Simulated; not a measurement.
Reactions of `C[Si](N)(O)Br`.

Calculated with an electronic-structure code (gas phase, PBE0-D4/def2-TZVP geometries, no zero-point term in ΔE). CCSD(T)/CBS is the MP2 limit (def2-TZVPP, def2-QZVPP) plus CCSD(T) − MP2 in def2-TZVPP, frozen cores. This one scheme is used for every species. For Br, Ga outer-core shells are correlated without core-valence functions, which leaves a few kJ/mol of doubt a bond. Scalar relativity is left out up to krypton. Each species was taken in one conformer, which may not be the lowest. Close contacts that the SMILES don't draw, and that count in the energies: Br···B 2.46 Å in `CBC(Cl)Br`.

```csv
reaction,CCSD(T)/CBS(def2) (kcal/mol)
`C[Si](N)(O)Br` + `BBC=C` → `C=C[Si](C)(N)O` + `BBBr`,?
`C[Si](N)(O)Br` + `[BH2][GaH2]` → `B[Si](C)(N)O` + `[GaH2][Br]`,-1.4
`C[Si](N)(O)Br` + `C#C[SiH2]CO` → `C[Si](O)(O)Br` + `C#C[SiH2]CN`,-15.7
`C[Si](N)(O)Br` + `CBC([SiH3])Cl` → `C[Si](N)(O)[SiH3]` + `CBC(Cl)Br`,?
`C[Si](N)(O)Br` + `CCB(S)O[SiH3]` → `CC[Si](N)(O)Br` + `CB(S)O[SiH3]`,1.1
`C[Si](N)(O)Br` + SiH₄ → `C[Si](N)(O)[SiH3]` + HBr,30.4
```

**Question.** Fill in the missing values. (Estimate.)

**Answer.** The program gave: `C[Si](N)(O)Br` + `BBC=C` → `C=C[Si](C)(N)O` + `BBBr`: +10.3 kcal/mol; `C[Si](N)(O)Br` + `CBC([SiH3])Cl` → `C[Si](N)(O)[SiH3]` + `CBC(Cl)Br`: +42.5 kcal/mol.

Largest T1 diagnostic: 0.014, for `[BH2][GaH2]`.

Wall-clock times of runs on species here: PBE0-D4/def2-TZVP vibrational analysis (10 runs), 3.5 s to 3.1 min each. They ran on 2 to 4 threads of various AMD EPYC and Arm Neoverse processors (where recorded), plus one NVIDIA H100 GPU for one of the runs. Some shared hosts and GPUs; development build.
